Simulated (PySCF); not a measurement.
Ligand series L-Ag-X. All species are isolated molecules in the gas phase. One relaxed conformer stands for each flexible species; it need not be the lowest. Multiplicities are imposed; where one is given, others were not computed.

Computed with TPSSh-D3(BJ)/def2-TZVP // r2SCAN-D4/def2-SVP run with PySCF 2.14.0. All candidates: neutral, multiplicity 1. 

- LUMO: -1.85 eV
- HOMO–LUMO gap: 3.43 eV
- dipole moment: 4.16 D

Problem. Say which member has these values.
(A) [Ag(C2H4)(CH3)]
(B) [Ag(CO)(H)]
(C) [Ag(C2H4)(H)]
(D) [Ag(C2H4)(CN)]

Solution. A, [Ag(C2H4)(CH3)]. The others give [Ag(CO)(H)]: -2.82 eV, 3.46 eV, 3.63 D; [Ag(C2H4)(CN)]: -2.76 eV, 4.42 eV, 9.16 D; [Ag(C2H4)(H)]: -2.03 eV, 3.73 eV, 4.71 D
